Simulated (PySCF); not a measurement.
Simulated characterisation data

Relativity neglected, a single conformation, rapidly exchanging positions averaged, no solvent model. Shielding tensors at PBE0/pcSseg-1 (GIAO); GFN2-xTB structure; PySCF 2.14.

Scale: ¹H (31.72 ppm) and ¹³C (186.93 ppm) against TMS (reference shieldings calculated alike). Splittings of carbon signals by F and P are missing where no couplings were computed. Where no couplings were computed, multiplicities follow the n + 1 count of equivalent neighbours, and m marks all less simple cases (inequivalent or close neighbours, rings, F or P nearby). Shifts are as computed. Against solution values, carbons near 30 ppm lie about +3 ppm off and those near 130 ppm about +5 ppm; carbons on Cl a further +6 ppm. Of 1211 compounds with measured shifts, 218 miss one by over three times the rms of a fit or turn the order of signals round; such compounds aren't used in these exercises. Carbons bonded to Cl come out too deshielded.

**1.** SMILES O(/C(C=C)=C\C(=O)Cl)C, C$_{6}$H$_{7}$ClO$_{2}$. ¹H NMR (600 MHz, computed): δ 6.55 (m, 1H), 6.19 (m, 1H), 6.02 (m, 1H), 5.48 (s, 1H), 4.35 (s, 3H). ¹³C{¹H} NMR (computed): δ 172.3, 171.8, 142.2, 134.2, 107.3, 63.2.

**2.** `InChI=1S/C9H9FO2/c1-6(11)12-8-5-9(8)3-2-7(10)4-9/h2-4,8H,5H2,1H3/t8-,9-/m1/s1`. ¹H NMR (600 MHz, computed): δ 6.58 (m, 1H), 6.49 (m, 1H), 5.60 (m, 1H), 5.51 (m, 1H), 2.13 (m, 1H), 2.08 (s, 3H), 1.79 (m, 1H). ¹³C{¹H} NMR (computed): δ 175.4, 173.3, 143.5, 132.9, 117.6, 62.3, 43.0, 23.2, 20.6.

Timing: of two timed runs behind this (PBE0/pcSseg-1 NMR shielding; inputs of 16 to 21 atoms), the shorter needed 96 s of wall time and the longer 1.9 min, on one thread (processor not recorded).
